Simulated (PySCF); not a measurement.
Geometries of 3 isomers of CH9NSi2Te, from PBE0-D3(BJ)/def2-SVP geometry optimisation, gas phase, def2 core potentials past Kr in PySCF. One conformer each, no zero-point energy, no frequencies.

**Question.** Which isomer lies lowest at this level?
A.
```xyz
14
angstrom
C     -1.853   -0.921    0.325
Si    -0.600    0.460    0.450
N     -1.431    1.965    0.300
Te     1.085    0.421   -1.419
Si     2.774   -0.702    0.042
H     -2.574   -0.872    1.159
H     -2.407   -0.859   -0.623
H     -1.348   -1.897    0.370
H      0.212    0.263    1.701
H     -2.338    2.087    0.736
H     -0.912    2.835    0.269
H      3.982   -0.940   -0.801
H      2.266   -2.011    0.552
H      3.136    0.158    1.208
```
B.
```xyz
14
angstrom
C     -1.197    1.430    0.001
N     -1.105    0.050   -0.411
Si    -0.898   -1.307    0.633
Te     1.310   -1.108    1.816
Si     2.272   -0.237   -0.325
H     -0.743    2.101   -0.747
H     -2.234    1.770    0.179
H     -0.637    1.574    0.939
H     -1.398   -0.136   -1.363
H     -1.908   -1.446    1.731
H     -0.948   -2.503   -0.256
H      3.758   -0.262   -0.169
H      1.881   -1.109   -1.471
H      1.842    1.166   -0.594
```
C.
```xyz
14
angstrom
C     -2.334   -0.247   -0.053
Si    -0.657    0.196    0.674
Te    -0.131    2.655    0.398
Si     1.137   -0.924   -0.330
N      2.568   -0.220    0.346
H     -2.555   -1.311    0.132
H     -3.131    0.361    0.400
H     -2.341   -0.076   -1.140
H     -0.657    0.028    2.161
H     -0.044    2.476   -1.257
H      1.133   -2.393   -0.044
H      0.944   -0.785   -1.819
H      2.574    0.790    0.460
H      3.483   -0.560    0.069
```

**Answer.** A. That is `C[Si@H](N)[Te][SiH3]`, 14.1 kcal/mol below the next.

```csv
SMILES,atoms numbered as above,E (Eh),relative (kcal/mol),relative (kJ/mol),dipole (D)
C[Si@H](N)[Te][SiH3],[CH3:1][Si@H:2]([NH2:3])[Te:4][SiH3:5],-944.75821,0.0,0.0,2.37
C[Si@H]([TeH])[SiH2]N,[CH3:1][Si@H:2]([TeH:3])[SiH2:4][NH2:5],-944.73572,14.1,59.0,0.88
CN[SiH2][Te][SiH3],[CH3:1][NH:2][SiH2:3][Te:4][SiH3:5],-944.73426,15.0,62.9,2.40
```

As drawn, the lowest has an Si–C bond, which the highest lacks.

Run times: 3 timed runs behind this (PBE0-D3(BJ)/def2-SVP geometry optimisation; inputs of 14 atoms) took 87 s to 2.8 min of wall time each, on one thread of AMD EPYC 7R13 or Arm Neoverse V1. The hosts were shared, so the times are rough.
